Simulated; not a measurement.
The gradient vanishes at this geometry of [trisilane]+.

```xyz
11

Si     1.5665     0.8551    -0.0108
Si     0.2427    -1.2048    -0.1370
Si    -1.7725     0.1664     0.1271
H      2.8668     0.1203    -0.1651
H      1.1925     1.7065    -1.1684
H      1.3467     1.4547     1.3296
H      0.4783    -2.1145     1.0172
H      0.3238    -1.8627    -1.4696
H     -1.8573     1.0784    -1.0416
H     -1.7025     0.8246     1.4562
H     -2.6850    -1.0242     0.0626
```
Charge +1, spin multiplicity 2.

**Question.** Minimum or saddle, according to PBE/def2-TZVP, unrestricted as run?

**Answer.** First-order saddle, 56i cm⁻¹. Vibrational wavenumbers (cm⁻¹): 56i, 96, 103, 258, 303, 304, 312, 338, 473, 497, 517, 545 (the lowest ones). The lowest imaginary mode moves mainly H9, H6, H10, H5, H11. Stepping along it and relaxing lowers the energy by 0.005 eV: the bonds are kept (that point against this one: another conformation, H–Si–Si–Si torsions 44/81/161° against 63/180°), and the point group is then C2 (minimum). At the final point <S²> = 0.75.
